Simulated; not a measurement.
Consider the ligand exchange at a Zn–Br bond: `[ZnH][Br]` + `O[SiH2]F` → `F[SiH2][O][ZnH]` + HBr.

Computed with an electronic-structure code on PBE0-D4/def2-TZVP structures; ΔE is electronic, products minus reactants. CCSD(T)/CBS adds triple-zeta CCSD(T) − MP2 to the extrapolated MP2 energy (def2 sets, frozen cores). DFT in def2-TZVPP. For Br outer-core shells are correlated without core-valence functions, which leaves a few kJ/mol of doubt a bond. Scalar relativity is left out up to krypton. Each species was taken in one conformer, which may not be the lowest.

CCSD(T)/CBS gives +76.5 kJ/mol.

Problem. Another level gave +70.0 kJ/mol. Which?
A. MP2/def2-TZVPP
B. RPA@PBE/def2-TZVPP
C. PBE/def2-TZVPP
D. BHLYP/def2-TZVPP

Solution. A. MP2/def2-TZVPP 70.0, BHLYP 84.1, PBE 78.6, RPA@PBE/def2-TZVPP 60.6 kJ/mol.

Largest T1 diagnostic among the species: 0.015.

From PBE to PBE0 (25 % exact exchange), in def2-TZVPP and without D4, ΔE moves by +6.5 kJ/mol. The D4 term adds −3.2 kJ/mol with B3LYP and −1.8 kJ/mol with PBE0; it sums over pairs of atoms, weighted by their polarisabilities, and B3LYP, whose exchange is more repulsive, gets the larger term. Leaving LDA and LC-ωPBE aside and taking each functional with its dispersion term where it has one, the values, not all of them listed here, spread over 15.9 kJ/mol, from BLYP-D4 to HSE06-D4. LDA lies −4.3 kJ/mol from PBE without D4.

B3LYP here is the variant with VWN-RPA as its local correlation; programs differ in this.

Wall-clock times of runs on species here (2 to 7 atoms): BLYP-D4/def2-TZVPP single point (4 runs), 0.44 to 1.9 s each; PBE0-D4/def2-TZVPP single point (4 runs), 0.5 to 2.9 s each; CCSD(T)/def2-TZVPP single point (2 runs), 0.89 to 16 s each; PBE0-D4/def2-TZVP vibrational analysis (3 runs), 3.5 to 86 s each. They ran on 2 threads of AMD EPYC 7R13 or AMD EPYC 9B14 (where recorded). Some hosts were shared, so the times are rough. The program was a development build.
